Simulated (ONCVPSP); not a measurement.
## Scattering properties, ONCV potential for Th (Z = 90)

```
Element                 : Th (Z = 90)
Generator               : ONCVPSP 4.0.1
Type                    : optimised norm-conserving Vanderbilt (ONCV)
Functional              : PBE
Relativity              : scalar-relativistic
Frozen core             : [Xe] 4f14 5d10
Valence charge          : 12
Reference configuration : 6s2 6p6 6d2 7s1 (charge +1)
Partial waves           : 6s+7s: rc 2.90 bohr, ncon 4, nbas 8, qcut 3.6 1/bohr, 2 projectors; 6p: rc 2.30 bohr, ncon 4, nbas 7, qcut 4.9 1/bohr, 3 projectors, debl 1.4 Ha; 6d: rc 2.95 bohr, ncon 4, nbas 9, qcut 2.7 1/bohr, 1 projector; f scattering state at 0.2 Ha: rc 2.60 bohr, ncon 4, nbas 7, qcut 4.6 1/bohr, 2 projectors, debl 0.8 Ha
Local potential         : polynomial inside 2.15 bohr (lpopt 5, dvloc0 2 Ha)
Core correction         : none
```

In the f channel the program set the typed energies aside and used -0.360, 0.440 Ha.

The phase is arctan(r·R′/R) of the radial function R(r), unwrapped; energies in Ha, scanned from -3 to 5 Ha. A pole is an energy at which the radial function vanishes at the test radius. The pseudo phase is shifted by a multiple of π to meet the all-electron one at the reference energy, and phase errors are pseudo minus all-electron; the curves can meet again beyond the range given. Levels narrower than the energy grid can be missing from the lists of poles.

```json
{"channel": "s", "radius (bohr)": "2.94", "reference energy (Ha)": "-0.35", "poles, all-electron": "-1.86, 1.28", "poles, pseudo": "-1.86, 0.93, 2.82", "unbroken range about the reference energy with phases within 0.05 rad": "below 0.9", "phase error 1 Ha above the reference energy (rad)": "-0.033"}
{"channel": "p", "radius (bohr)": "2.34", "reference energy (Ha)": "-1.08", "poles, all-electron": "-0.39", "poles, pseudo": "-0.39", "unbroken range about the reference energy with phases within 0.05 rad": "the whole range", "phase error 1 Ha above the reference energy (rad)": "-0.000"}
{"channel": "d", "radius (bohr)": "2.99", "reference energy (Ha)": "-0.32", "poles, all-electron": "0.23, 3.41", "poles, pseudo": "0.23, 2.81", "unbroken range about the reference energy with phases within 0.05 rad": "below 0.9", "phase error 1 Ha above the reference energy (rad)": "-0.017"}
{"channel": "f", "radius (bohr)": "2.64", "reference energy (Ha)": "-0.36", "poles, all-electron": "-0.21, 2.56", "poles, pseudo": "-0.21, 2.68", "unbroken range about the reference energy with phases within 0.05 rad": "below 3.4", "phase error 1 Ha above the reference energy (rad)": "+0.001"}
```

Phases in the p channel:

```csv
E (Ha),all-electron,pseudo
-2.98,1.263,1.262
-2.54,1.182,1.182
-2.10,1.003,1.003
-1.66,0.329,0.329
-1.22,-1.051,-1.051
-0.78,-1.439,-1.439
-0.34,-1.583,-1.583
0.10,-1.679,-1.679
0.54,-1.776,-1.776
0.98,-1.922,-1.922
1.42,-2.272,-2.272
1.86,-3.378,-3.378
2.30,-4.192,-4.192
2.74,-4.434,-4.434
3.18,-4.540,-4.540
3.62,-4.601,-4.602
4.06,-4.643,-4.644
4.50,-4.675,-4.676
4.94,-4.702,-4.703
```

Cost: the ONCVPSP run behind this took 4.2 s (wall time) on one thread (processor not recorded).
